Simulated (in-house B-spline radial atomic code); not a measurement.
Inner levels of lawrencium as electrons are removed. A shift is the extra binding of the orbital against the neutral atom ([Rn] 5f14 7s2 7p1). The density at the nucleus is averaged over the nuclear charge. Computed with an all-electron radial atomic-structure program (B-spline basis): Dirac-Hartree-Fock, average of the configuration, finite nuclei.

```json
{"ion": "Lr54+", "configuration": "[Kr] 4d10 4f3", "shift of 2p3/2 (eV)": "2700.8", "shift of 4p1/2 (eV)": "2416.15", "shift of 3p1/2 (eV)": "2656.98", "radius of 2p3/2 (bohr)": "0.049188", "radius of 4p1/2 (bohr)": "0.24937", "radius of 3p1/2 (bohr)": "0.11428", "Σ<r²> (bohr²)": "2.0655", "change of density at nucleus (bohr⁻³)": "-26949.9"}
{"ion": "Lr55+", "configuration": "[Kr] 4d10 4f2", "shift of 2p3/2 (eV)": "2809.17", "shift of 4p1/2 (eV)": "2505.18", "shift of 3p1/2 (eV)": "2764.29", "radius of 2p3/2 (bohr)": "0.049189", "radius of 4p1/2 (bohr)": "0.24847", "radius of 3p1/2 (bohr)": "0.11423", "Σ<r²> (bohr²)": "1.9754", "change of density at nucleus (bohr⁻³)": "-25171.9"}
{"ion": "Lr56+", "configuration": "[Kr] 4d10 4f1", "shift of 2p3/2 (eV)": "?", "shift of 4p1/2 (eV)": "?", "shift of 3p1/2 (eV)": "?", "radius of 2p3/2 (bohr)": "?", "radius of 4p1/2 (bohr)": "?", "radius of 3p1/2 (bohr)": "?", "Σ<r²> (bohr²)": "?", "change of density at nucleus (bohr⁻³)": "?"}
{"ion": "Lr57+", "configuration": "[Kr] 4d10", "shift of 2p3/2 (eV)": "3030.26", "shift of 4p1/2 (eV)": "2685.72", "shift of 3p1/2 (eV)": "2982.87", "radius of 2p3/2 (bohr)": "0.049193", "radius of 4p1/2 (bohr)": "0.24666", "radius of 3p1/2 (bohr)": "0.11411", "Σ<r²> (bohr²)": "1.8024", "change of density at nucleus (bohr⁻³)": "-21483.8"}
{"ion": "Lr58+", "configuration": "[Kr] 4d9", "shift of 2p3/2 (eV)": "3146.35", "shift of 4p1/2 (eV)": "2770.58", "shift of 3p1/2 (eV)": "3089.24", "radius of 2p3/2 (bohr)": "0.049184", "radius of 4p1/2 (bohr)": "0.24587", "radius of 3p1/2 (bohr)": "0.11403", "Σ<r²> (bohr²)": "1.7063", "change of density at nucleus (bohr⁻³)": "-18975.2"}
{"ion": "Lr59+", "configuration": "[Kr] 4d8", "shift of 2p3/2 (eV)": "3263.59", "shift of 4p1/2 (eV)": "2856.02", "shift of 3p1/2 (eV)": "3196.54", "radius of 2p3/2 (bohr)": "0.049175", "radius of 4p1/2 (bohr)": "0.24508", "radius of 3p1/2 (bohr)": "0.11395", "Σ<r²> (bohr²)": "1.6119", "change of density at nucleus (bohr⁻³)": "-16426"}
{"ion": "Lr60+", "configuration": "[Kr] 4d7", "shift of 2p3/2 (eV)": "3381.98", "shift of 4p1/2 (eV)": "2942.05", "shift of 3p1/2 (eV)": "3304.76", "radius of 2p3/2 (bohr)": "0.049166", "radius of 4p1/2 (bohr)": "0.24429", "radius of 3p1/2 (bohr)": "0.11386", "Σ<r²> (bohr²)": "1.5192", "change of density at nucleus (bohr⁻³)": "-13835.8"}
{"ion": "Lr61+", "configuration": "[Kr] 4d6", "shift of 2p3/2 (eV)": "?", "shift of 4p1/2 (eV)": "?", "shift of 3p1/2 (eV)": "?", "radius of 2p3/2 (bohr)": "?", "radius of 4p1/2 (bohr)": "?", "radius of 3p1/2 (bohr)": "?", "Σ<r²> (bohr²)": "?", "change of density at nucleus (bohr⁻³)": "?"}
{"ion": "Lr62+", "configuration": "[Kr] 4d5", "shift of 2p3/2 (eV)": "?", "shift of 4p1/2 (eV)": "?", "shift of 3p1/2 (eV)": "?", "radius of 2p3/2 (bohr)": "?", "radius of 4p1/2 (bohr)": "?", "radius of 3p1/2 (bohr)": "?", "Σ<r²> (bohr²)": "?", "change of density at nucleus (bohr⁻³)": "?"}
{"ion": "Lr63+", "configuration": "[Kr] 4d4", "shift of 2p3/2 (eV)": "3744.03", "shift of 4p1/2 (eV)": "3203.64", "shift of 3p1/2 (eV)": "3634.94", "radius of 2p3/2 (bohr)": "0.049138", "radius of 4p1/2 (bohr)": "0.24193", "radius of 3p1/2 (bohr)": "0.11359", "Σ<r²> (bohr²)": "1.2512", "change of density at nucleus (bohr⁻³)": "-5819.9"}
{"ion": "Lr64+", "configuration": "[Kr] 4d3", "shift of 2p3/2 (eV)": "3867.02", "shift of 4p1/2 (eV)": "3292", "shift of 3p1/2 (eV)": "3746.84", "radius of 2p3/2 (bohr)": "0.049129", "radius of 4p1/2 (bohr)": "0.24115", "radius of 3p1/2 (bohr)": "0.1135", "Σ<r²> (bohr²)": "1.1651", "change of density at nucleus (bohr⁻³)": "-3065.9"}
```

Problem. Fill in the row of Lr56+.

Solution. shift of 2p3/2 (eV): 2918.99; shift of 4p1/2 (eV): 2595.04; shift of 3p1/2 (eV): 2872.92; radius of 2p3/2 (bohr): 0.049191; radius of 4p1/2 (bohr): 0.24756; radius of 3p1/2 (bohr): 0.11417; Σ<r²> (bohr²): 1.8877; change of density at nucleus (bohr⁻³): -23349.8.

Problem. Fill in the row of Lr61+.

Solution. shift of 2p3/2 (eV): 3501.52; shift of 4p1/2 (eV): 3028.66; shift of 3p1/2 (eV): 3413.9; radius of 2p3/2 (bohr): 0.049157; radius of 4p1/2 (bohr): 0.2435; radius of 3p1/2 (bohr): 0.11377; Σ<r²> (bohr²): 1.4282; change of density at nucleus (bohr⁻³): -11204.8.

Problem. Fill in the row of Lr62+.

Solution. shift of 2p3/2 (eV): 3622.2; shift of 4p1/2 (eV): 3115.86; shift of 3p1/2 (eV): 3523.96; radius of 2p3/2 (bohr): 0.049148; radius of 4p1/2 (bohr): 0.24272; radius of 3p1/2 (bohr): 0.11368; Σ<r²> (bohr²): 1.3389; change of density at nucleus (bohr⁻³): -8532.7.

Time and hardware: 12 timed runs behind this took 0.5 to 3.3 s of wall time each (median 0.7 s), on one thread (processor not recorded).
